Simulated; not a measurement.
Am I, 95 electrons, occupied as [Rn] 5f7 7s1.75 7p0.25 (fractional occupations, a model configuration). Calculated with a radial shooting solver on a logarithmic mesh with Libxc functionals: Dirac Kohn-Sham, LDA (Slater exchange, Perdew-Wang correlation), spin-unpolarised, spherical densities, finite nucleus; open shells fill j = l - 1/2 first; Fermi nuclear charge, rms radius 5.9048 fm. Some entries of the table are withheld. Estimate them.

| orbital | occ. | eigenvalue (eV) | <1/r> (bohr^-1) | <r> (bohr) |
|---|---|---|---|---|
| 1s1/2 | 2 | -124986.2 | 129.7 | 0.01303 |
| 2s1/2 | 2 | -23632.81 | 33.04 | 0.05383 |
| 2p1/2 | 2 | (1) | 33.06 | 0.04334 |
| 2p3/2 | 4 | (2) | 23.65 | 0.05399 |
| 3s1/2 | 2 | -6025.695 | 11.98 | 0.1403 |
| 3p1/2 | 2 | -5661.116 | 11.91 | 0.1315 |
| 3p3/2 | 4 | -4618.157 | 9.412 | 0.1506 |
| 3d3/2 | 4 | -4033.622 | 9.319 | 0.1295 |
| 3d5/2 | 6 | -3825.659 | 8.833 | 0.1351 |
| 4s1/2 | 2 | -1561.587 | 5.144 | 0.3041 |
| 4p1/2 | 2 | -1394.313 | 5.041 | 0.3016 |
| 4p3/2 | 4 | -1117.733 | 4.180 | 0.3390 |
| 4d3/2 | 4 | -849.6406 | 4.006 | (3) |
| 4d5/2 | 6 | -799.2872 | 3.834 | (4) |
| 4f5/2 | 6 | -446.0265 | 3.581 | (5) |
| 4f7/2 | 8 | -432.5401 | 3.517 | (6) |
| 5s1/2 | 2 | -350.4749 | 2.311 | 0.6268 |
| 5p1/2 | 2 | -283.5233 | 2.201 | (7) |
| 5p3/2 | 4 | -215.0998 | 1.876 | (8) |
| 5d3/2 | 4 | -116.5397 | 1.654 | 0.8095 |
| 5d5/2 | 6 | -106.3685 | 1.586 | 0.8378 |
| 6s1/2 | 2 | -50.7008 | 0.9626 | 1.391 |
| 6p1/2 | 2 | -31.3002 | 0.8488 | 1.559 |
| 6p3/2 | 4 | -20.6937 | 0.7059 | 1.830 |
| 7s1/2 | 1.75 | -4.2376 | 0.3114 | 4.025 |
| 5f5/2 | 6 | -3.2293 | 1.018 | 1.351 |
| 5f7/2 | 1 | -2.0898 | 0.9793 | 1.422 |
| 6d3/2 | 0 | -1.8330 | 0.3882 | 3.415 |
| 7p1/2 | 0.25 | -1.6014 | 0.2286 | 5.441 |
| 6d5/2 | 0 | -1.4083 | 0.3540 | 3.754 |
| 7p3/2 | 0 | -1.0280 | 0.1906 | 6.491 |

Answer. 
(1) 2p1/2 eigenvalue (eV): -22849.57
(2) 2p3/2 eigenvalue (eV): -18360.12
(3) 4d3/2 <r> (bohr): 0.3343
(4) 4d5/2 <r> (bohr): 0.3453
(5) 4f5/2 <r> (bohr): 0.3314
(6) 4f7/2 <r> (bohr): 0.3368
(7) 5p1/2 <r> (bohr): 0.6490
(8) 5p3/2 <r> (bohr): 0.7294

The calculation behind this took 0.32 s of wall time on one thread (processor not recorded).
